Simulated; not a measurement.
`C[N]([GaH2])CF` + H₂ → `C[N](C)[GaH2]` + H–F at 500 K and 1 bar (hydrogenolysis of a C–F bond).

Isolated molecules relaxed with PBE0-D4/def2-TZVP; ΔE leaves out vibrations. CBS: MP2 limit from def2 TZ/QZ plus the TZ coupled-cluster correction, frozen cores. This one scheme is used for every species. For Ga outer-core shells are correlated without core-valence functions, which leaves a few kJ/mol of doubt a bond. Scalar relativity is left out up to krypton. Each species was taken in one conformer, which may not be the lowest.

| species | CCSD(T)/CBS energy (Eh) | H − E (kJ/mol) | S (J/(mol·K)) |
| --- | --- | --- | --- |
| `C[N]([GaH2])CF` | -2158.74387 | 281.4 | 419.4 |
| H₂ | -1.17544 | 41.0 | 145.5 |
| `C[N](C)[GaH2]` | -2059.55128 | 295.6 | 386.8 |
| H–F | -100.39570 | 39.4 | 188.7 |

H − E and S are ideal-gas, rigid-rotor, harmonic terms from PBE0-D4/def2-TZVP, for one conformer and one mirror image of each species. For small species the MP2-based limit differs from directly extrapolated CCSD(T) by up to some mEh (0.8 for H₂); such offsets cancel only in part. 1 Eh = 2625.50 kJ/mol, R = 8.31446 J/(mol·K).

Problem. By hand: ΔE, ΔH, ΔS and ΔG.

Solution. ΔE = (-2059.55128) + (-100.39570) − (-2158.74387) − (-1.17544) = -0.02767 Eh = -72.6 kJ/mol. Δ(H − E) = 295.6 + 39.4 − 281.4 − 41.0 = 12.6, so ΔH = -60.0 kJ/mol. ΔS = 386.8 + 188.7 − 419.4 − 145.5 = 10.6 J/(mol·K). ΔG = -60.0 − 500 × (10.6)/1000 = -65.3 kJ/mol.

Problem. By hand: the equilibrium constant, and the temperature at which ΔG would vanish if ΔH and ΔS stayed fixed.

Solution. log₁₀ K = −ΔG/(RT ln 10) = 6.8. ΔH and −TΔS have one sign here, so there is no such temperature.

The number of gas molecules stays the same, so ΔS is small and ΔH decides. A doubt of 5 kJ/mol in ΔE shifts log₁₀ K by 0.5 here. Other conformers and mirror images would add mixing entropy, several J/(mol·K) or more a flexible species. These are equilibria of isolated gas molecules and say nothing of rates. Largest T1 diagnostic: 0.015 (customary marks: 0.02 for closed shells, 0.045 for open ones).

ΔS is within the doubt of such terms, so its sign, and with it that verdict, could turn.

Wall-clock times of runs on species here (2 to 12 atoms): PBE0-D4/def2-TZVP relaxation (4 runs), 0.15 to 91 s each; PBE0-D4/def2-TZVP vibrational analysis (4 runs), 0.15 s to 2.8 min each. They ran on 2 to 4 threads of Arm Neoverse V1 or Intel Xeon Platinum 8488C (where recorded). Some hosts were shared with other jobs. The program was a development build.
